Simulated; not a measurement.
Re5+, 70 electrons, occupied as [Kr] 4d10 4f14 5s2 5p5 5d3 (not the ground configuration). Method: scalar-relativistic Kohn-Sham, PBE, spin-polarised, spherical densities, finite nucleus; open shells are filled with parallel spins first (spin-orbit coupling, left out, can overturn this in heavy ions); Fermi nuclear charge, rms radius 5.3698 fm; computed with a radial shooting solver on a logarithmic mesh with Libxc functionals.

Radial electron density D(r) = 4 pi r^2 rho(r):

r (bohr),D(r) (e/bohr),spin D(r)
0.002384,28.40,-0.000316
0.003179,40.77,-0.000369
0.004207,55.77,-0.000296
0.005566,72.59,0.000133
0.007423,89.06,0.00148
0.009822,100.1,0.00471
0.013,102.7,0.0116
0.01733,96.78,0.0248
0.02293,91.19,0.0451
0.03035,98.38,0.0701
0.04047,121.4,0.0916
0.05355,138.3,0.105
0.07142,126.9,0.144
0.0945,107.5,0.257
0.125,116.7,0.355
0.1668,125.2,0.174
0.2207,89.71,-0.0490
0.292,65.84,0.371
0.3894,78.17,0.756
0.5152,65.05,0.113
0.6817,34.41,0.290
0.9093,19.06,2.36
1.203,11.96,3.64
1.605,5.118,2.61
2.123,1.353,0.978
2.809,0.2036,0.182
3.747,0.01248,0.0122
4.957,0.0002384,0.000237

D(r) has 4 maxima, at r = 0.0122, 0.0557, 0.155, 0.409 bohr, and minima at 0.0235, 0.0999, 0.290 bohr, inside which lie 1.91, 11.04, 29.95 electrons.

Timing: the calculation behind this took 0.29 s (wall time) on one thread (processor not recorded).
